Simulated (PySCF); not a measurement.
**ECD: SMILES [Si@@H]1(B)C[C@@H]1CF, C₃H₈BFSi**

Geometry:
```json
{"atom": "B1", "x (Å)": "2.019", "y (Å)": "0.943", "z (Å)": "-0.691"}
{"atom": "Si2", "x (Å)": "1.205", "y (Å)": "-0.563", "z (Å)": "0.139"}
{"atom": "C3", "x (Å)": "-0.406", "y (Å)": "-1.296", "z (Å)": "-0.613"}
{"atom": "C4", "x (Å)": "-0.669", "y (Å)": "-0.486", "z (Å)": "0.618"}
{"atom": "C5", "x (Å)": "-1.419", "y (Å)": "0.800", "z (Å)": "0.465"}
{"atom": "F6", "x (Å)": "-1.021", "y (Å)": "1.725", "z (Å)": "1.414"}
{"atom": "H7", "x (Å)": "1.409", "y (Å)": "1.683", "z (Å)": "-1.364"}
{"atom": "H8", "x (Å)": "3.162", "y (Å)": "1.160", "z (Å)": "-0.558"}
{"atom": "H9", "x (Å)": "1.784", "y (Å)": "-1.617", "z (Å)": "0.981"}
{"atom": "H10", "x (Å)": "-0.776", "y (Å)": "-0.883", "z (Å)": "-1.540"}
{"atom": "H11", "x (Å)": "-0.590", "y (Å)": "-2.357", "z (Å)": "-0.538"}
{"atom": "H12", "x (Å)": "-0.965", "y (Å)": "-1.043", "z (Å)": "1.498"}
{"atom": "H13", "x (Å)": "-2.500", "y (Å)": "0.671", "z (Å)": "0.610"}
{"atom": "H14", "x (Å)": "-1.233", "y (Å)": "1.262", "z (Å)": "-0.509"}
```

Level of theory: TDDFT B3LYP/def2-SVPD circular dichroism and optical rotation, one conformer, gas phase (PySCF 2.14.0). Geometry: GFN2-xTB.

The molecule is flexible and this is one conformer; a measurement averages over conformers.

Q: Assign R or S to each stereocentre.

A: Si2 R, C4 S.

Q: Which excitations and rotatory strengths does the calculation give?

A: Rotatory strengths R in 10⁻⁴⁰ esu² cm², velocity form and length form (origin at the centre of mass); f in length form.
| state | E (eV) | λ (nm) | f | R (velocity) | R (length) | main |
| --- | --- | --- | --- | --- | --- | --- |
| 1 | 3.90 | 318 | 0.213 | +18.0 | +16.9 | HOMO→LUMO 0.97 |
| 2 | 4.60 | 270 | 0.004 | +2.2 | +2.6 | HOMO−1→LUMO 0.85, HOMO−2→LUMO 0.12 |
| 3 | 5.13 | 242 | 0.003 | -3.0 | -3.2 | HOMO−2→LUMO 0.85, HOMO−1→LUMO 0.11 |
| 4 | 5.75 | 216 | 0.0007 | -4.1 | -4.8 | HOMO−3→LUMO 0.68, HOMO−5→LUMO 0.26 |
| 5 | 5.99 | 207 | 0.0002 | -4.8 | -5.0 | HOMO−5→LUMO 0.63, HOMO−3→LUMO 0.29 |
| 6 | 6.07 | 204 | 0.007 | -9.4 | -9.2 | HOMO−4→LUMO 0.95 |
| 7 | 6.16 | 201 | 0.010 | -0.2 | -0.2 | HOMO→LUMO+1 0.91 |
| 8 | 6.46 | 192 | 0.064 | +19.0 | +18.1 | HOMO→LUMO+2 0.96 |

Among the states computed, the strongest CD band (largest |R|) is state 8. The largest dissymmetry factor in size, g = 4R/(D+G), with D and G the electric and magnetic dipole strengths, is -0.2 for state 5 (velocity form, f = 0.0002), among bands with |R| over 0.5. The mirror image has the same energies and oscillator strengths and all R with the opposite sign.

The PySCF run behind this (14 atoms in its input) needed 40 s (wall time) on one thread of Arm Neoverse V1, with a peak memory of 0.85 GiB. The host was shared with other jobs, which can slow a run.
